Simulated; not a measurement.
AlMe2(OEt) (C₄H₁₁AlO). Total charge 0; singlet. Geometry r2SCAN-D4/def2-SVP, basis def2-TZVP.

```csv
atom,x (Å),y (Å),z (Å)
Al1,-1.033,0.406,-0.010
C2,-2.120,-0.044,-1.570
H3,-2.739,-0.937,-1.370
H4,-1.498,-0.295,-2.446
H5,-2.810,0.764,-1.865
C6,-1.406,1.906,1.185
H7,-2.230,2.549,0.833
H8,-0.517,2.546,1.320
H9,-1.678,1.550,2.195
O10,0.288,-0.580,0.349
C11,1.420,-1.341,0.592
C12,2.630,-0.798,-0.151
H13,1.636,-1.363,1.680
H14,1.243,-2.393,0.286
H15,3.524,-1.410,0.050
H16,2.449,-0.798,-1.238
H17,2.843,0.237,0.162
```

```
run  HOMO (eV)  LUMO (eV)
  A      -6.05      -0.37
  B      -7.14       0.06
  C     -10.39       2.61
  D      -5.76      -0.73
  E      -5.70      -0.61
```

Q: The runs used HF, PBE, PBE0, r2SCAN, revPBE. Estimate which is which.

A: A r2SCAN (0 % exact exchange); B PBE0 (25 % exact exchange); C HF (100 % exact exchange); D PBE (0 % exact exchange); E revPBE (0 % exact exchange). Exact exchange lowers occupied and raises empty levels; among semilocal functionals meta-GGAs tend to open the gap a little, and such runs are hard to tell apart. The gap grows from 5.03 eV (PBE) to 12.99 eV (HF).

Run times: 5 timed runs behind this (inputs of 17 atoms) took 2.3 to 6 s of wall time each (median 2.5 s), on 4 threads of Arm Neoverse V2. For example: r2SCAN-D4/def2-TZVP single point, 5.5 s. Launch command: `dft run in.yaml --threads 4 --pin off --events-out ev --progress --plain --max-ram 4787MiB`. The hosts were shared with other jobs. The program was a development build.
